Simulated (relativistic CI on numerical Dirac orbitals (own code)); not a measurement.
**Energy levels of Ra²⁵⁺**

Calculated at this level of theory: Dirac-Coulomb-Breit CI, KLI orbitals optimised for each configuration, QED by a radiative potential, unscaled Slater integrals (own radial code, finite nucleus).

Configurations in the expansion (outside the closed core [Kr] 4d10): 4f14.5s2.5p, 4f14.5s.5p2, 4f14.5s2.5d, 4f14.5s.5p.5d, 4f14.5s2.5f, 4f13.5s2.5p2, 4f14.5s.5p.5f, 4f14.5s2.5g, 4f14.5p2.5d, 4f14.5s2.6s, 4f14.5s.5d2, 4f14.5s.5p.5g, 4f14.5s2.6p, 4f13.5s2.5p.5d, 4f14.5p2.6s, 4f14.5s.5p.6s, 4f14.5s.5d.6s, 4f14.5s2.6d, 4f14.5s.5p.6p, 4f14.5p2.5g, 4f14.5p3, 4f13.5p4, 4f14.5p.5d2, 4f14.5d3, 4f14.5d2.5f, 4f13.5p2.5d2, 4f14.5p.5f2, 4f14.5d.5f2, 4f14.5f3, 4f13.5p2.5f2, 4f14.5p2.5f, 4f13.5p3.5f, 4f14.5s.5d.5f. Double excitations out of closed p, d and f shells are left out; levels of such configurations are missing from the list, as are those of other unlisted configurations, and high levels can miss mixing partners. These lack a partner that the ground configuration has and come out too high: 4f13.5s2.5p.5d, 4f14.5s2.5g, 4f14.5s2.6s, 4f14.5s2.6p, 4f14.5s2.6d.

The lowest level is 4f14.5s2.5p 2P°_1/2, with 99 % of that term; Hund's rules for 4f14.5s2.5p give 2P° with J = 1/2, in agreement.

```csv
No.,Configuration,Term,J,E (cm⁻¹),%,Lifetime (s),jj configuration (%)
1,4f14.5s2.5p,2P°,1/2,0,99,,5p1/2 (99)
2,4f14.5s2.5p,2P°,3/2,413766,99,1.44e-06,5p3/2 (99)
3,5s.5p2(3P),4P,1/2,469118,59,5.20e-11,5s 5p1/2^2 (97)
4,5s.5p2(3P),4P,3/2,819380,91,3.20e-10,5s 5p1/2 5p3/2 (99)
5,5s.5p2(1D),2D,5/2,860646,56,1.14e-10,5s 5p1/2 5p3/2 (97)
6,5s.5p2(1D),2D,3/2,917180,65,4.74e-12,5s 5p1/2 5p3/2 (95)
7,5s.5p2(3P),2P,1/2,931115,71,2.41e-12,5s 5p1/2 5p3/2 (96)
8,4f13.5p2(1S),2F°,7/2,1171995,36,4.71e-07,4f7/2^7 5p1/2^2 (99)
9,4f14.5s2.5d,2D,3/2,1194761,92,1.33e-12,5d3/2 (92)
10,4f14.5s2.5d,2D,5/2,1226017,42,5.53e-11,5s 5p3/2^2 (58)
11,4f13.5p2(1S),2F°,5/2,1242464,39,2.82e-07,4f5/2^5 4f7/2^8 5p1/2^2 (99)
12,4f14.5s2.5d,2D,5/2,1306205,56,2.45e-12,5d5/2 (56)
13,5s.5p2(1S),2S,1/2,1343815,69,3.61e-12,5s 5p3/2^2 (98)
14,5s.5p2(3P),2P,3/2,1362491,62,1.64e-12,5s 5p3/2^2 (95)
15,4f14.5p3,2P°,3/2,1391352,43,4.93e-12,5p3/2 (94)
16,4f13.5p2(3P),4F°,9/2,1561700,54,1.45e-06,4f7/2^7 5p1/2 5p3/2 (100)
17,4f13.5p2(3P),2F°,5/2,1568847,44,1.99e-09,4f7/2^7 5p1/2 5p3/2 (98)
18,4f14.5s.5p.5d,4F°,3/2,1569232,78,2.32e-11,5s 5p1/2 5d3/2 (96)
19,4f13.5p2(3P),2G°,7/2,1579928,42,8.01e-09,4f7/2^7 5p1/2 5p3/2 (100)
20,4f13.5p2(1D),2H°,11/2,1585872,65,1.50e-05,4f7/2^7 5p1/2 5p3/2 (100)
21,4f13.5p2(1D),2P°,3/2,1585981,60,9.07e-10,4f7/2^7 5p1/2 5p3/2 (97)
22,4f13.5p2(1D),2D°,5/2,1592025,72,2.15e-09,4f7/2^7 5p1/2 5p3/2 (99)
23,4f13.5p2(1D),2F°,7/2,1599258,67,1.19e-08,4f7/2^7 5p1/2 5p3/2 (99)
24,4f14.5s.5p.5d,4F°,5/2,1602258,50,4.08e-11,5s 5p1/2 5d3/2 (91)
25,4f13.5p2(1D),2G°,9/2,1604207,69,7.64e-06,4f7/2^7 5p1/2 5p3/2 (99)
26,4f13.5p2(3P),4F°,3/2,1623274,75,6.46e-10,4f5/2^5 4f7/2^8 5p1/2 5p3/2 (97)
27,4f13.5p2(3P),4G°,7/2,1639677,43,5.65e-08,4f5/2^5 4f7/2^8 5p1/2 5p3/2 (100)
28,4f13.5p2(3P),4G°,5/2,1645455,52,2.26e-09,4f5/2^5 4f7/2^8 5p1/2 5p3/2 (97)
29,4f13.5p2(1D),2P°,1/2,1647440,60,1.05e-11,4f5/2^5 4f7/2^8 5p1/2 5p3/2 (89)
30,4f13.5p2(1D),2H°,9/2,1653817,61,1.46e-05,4f5/2^5 4f7/2^8 5p1/2 5p3/2 (100)
31,4f13.5p2(1D),2D°,3/2,1661110,30,2.19e-12,5s 5p1/2 5d3/2 (49)
32,4f14.5s.5p.5d,4D°,1/2,1666353,56,1.31e-12,5s 5p1/2 5d3/2 (86)
33,4f13.5p2(1D),2G°,7/2,1668953,59,6.21e-09,4f5/2^5 4f7/2^8 5p1/2 5p3/2 (99)
34,4f13.5p2(1D),2D°,3/2,1670707,36,2.80e-12,4f5/2^5 4f7/2^8 5p1/2 5p3/2 (55)
35,4f13.5p2(1D),2F°,5/2,1672909,54,8.30e-10,4f5/2^5 4f7/2^8 5p1/2 5p3/2 (98)
36,4f14.5s.5p.5d,4P°,5/2,1680789,33,4.34e-12,5s 5p1/2 5d5/2 (94)
37,4f14.5s.5p.5d,4F°,7/2,1707513,50,5.46e-12,5s 5p1/2 5d5/2 (95)
38,4f14.5s.5p.5d,2D°,3/2,1719177,31,4.01e-12,5s 5p1/2 5d5/2 (58)
39,4f14.5s.5p.5d,2F°,5/2,1724809,32,4.75e-12,5s 5p1/2 5d5/2 (81)
40,4f14.5p3,2D°,5/2,1811879,71,2.36e-12,5p1/2 5p3/2^2 (71)
41,4f14.5p3,2D°,3/2,1821628,35,1.40e-12,5p1/2 5p3/2^2 (60)
42,4f14.5p3,2P°,1/2,1829420,94,2.66e-12,5p1/2 5p3/2^2 (94)
43,4f13.5p2(3P),4G°,11/2,2002279,65,6.85e-07,4f7/2^7 5p3/2^2 (100)
44,4f13.5p2(1D),2G°,9/2,2003175,55,6.87e-07,4f7/2^7 5p3/2^2 (98)
45,4f13.5p2(1D),2F°,7/2,2004435,60,2.07e-10,4f7/2^7 5p3/2^2 (96)
```

Energies count from the lowest computed level; ° marks odd parity; lifetimes are radiative, by E1, M1, E2, M2, E3 decay to levels of this space only. Percentages are summed over parent terms; the parents shown are those of the largest component, closed shells are left out there. Filled j subshells are mostly left out of the jj labels.

The mean weight of the leading LS term, summed over parents, in these 45 levels is 58 %, and that of the leading jj configuration (from the same eigenvectors) 90 %, so jj coupling describes them better and the LS labels are nominal.

At this charge energies of transitions that change n are usually good to better than 1 %, and those within a shell (Δn = 0) to a few per cent.

LS names give the leading component of a level, which can be under half, so a name can repeat, a term be missing and a line seem to break the LS rules.

Timing: the run behind this took 5 s (wall time) on one thread of Intel Xeon 6975P-C (Granite Rapids). The host was shared with other jobs, which can slow a run.
